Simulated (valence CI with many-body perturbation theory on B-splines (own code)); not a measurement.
Values are calculated unless marked as measured or tabulated.
Basis-set convergence for Ds⁷⁺

Method: relativistic CI+MBPT: three valence electrons over a frozen Dirac-Fock core [Rn] 5f14, a basis of 7 s, 7 p, 8 d, 6 f, 4 g, 1 h functions for each j, with the one-electron correlation potential Σ1, the two-electron term Σ2, the three-electron term Σ3, Breit, model QED; selected CI, second order for the rest, scaled by the run's own slope (own B-spline code, finite nucleus).

No measured levels were compared; by estimate terms of the open shell hold to 2 to 4 % of their energy, and close levels can change places; different configurations can be misplaced against each other by 1,000 to 8,000 cm⁻¹. Only levels of the ground parity were solved; by the run's estimate the other parity begins above the list, which can be wrong where configurations are misplaced. The start configuration was taken from a lighter ion of the sequence.

The reference run has the lowest level (6d3/2^3) J=3/2 and an ionisation energy of 98.2813 eV. Its largest variational space holds 7786 state functions.

Levels are named by their leading jj configuration (3d3/2^4 stands for four electrons in 3d with j = 3/2), which in mixed levels can hold well under half, so a name can repeat and another be missing. Letters in brackets count levels of one name in rising energy.

Changed runs:
A. basis 6 s, 6 p, 5 d, 5 f, 1 g
B. basis 5 s, 5 p, 4 d, 4 f

Excitation energies of the reference run in cm⁻¹, and shifts in cm⁻¹:

| Level | Reference | A | B |
| --- | --- | --- | --- |
| (6d3/2^2 6d5/2) J=5/2 [a] | 22678 | -134 | -298 |
| (6d3/2^2 6d5/2) J=3/2 | 28109 | -37 | +91 |
| (6d3/2^2 6d5/2) J=7/2 | 30900 | -14 | +208 |
| (6d3/2^2 6d5/2) J=1/2 | 31910 | -7.5 | +214 |
| (6d3/2^2 6d5/2) J=9/2 | 32517 | +87 | +643 |
| (6d3/2^2 6d5/2) J=5/2 [b] | 49086 | +102 | +570 |
| (6d3/2 6d5/2^2) J=7/2 [a] | 53942 | -50 | +136 |
| (6d3/2 6d5/2^2) J=9/2 | 57385 | -35 | +310 |
| (6d3/2 6d5/2^2) J=3/2 [a] | 60690 | -23 | +104 |
| (6d3/2 6d5/2^2) J=1/2 | 61115 | -26 | +174 |
| (6d3/2 6d5/2^2) J=11/2 | 66232 | +156 | +1172 |
| (6d3/2 6d5/2^2) J=5/2 [a] | 67076 | +120 | +820 |
| Ionisation energy (eV) | 98.2813 | -0.0441 | -0.0878 |

Run times: 3 timed runs behind this took 71 to 88 s of wall time each, on one thread of Arm Neoverse V1. The hosts were shared with other jobs.
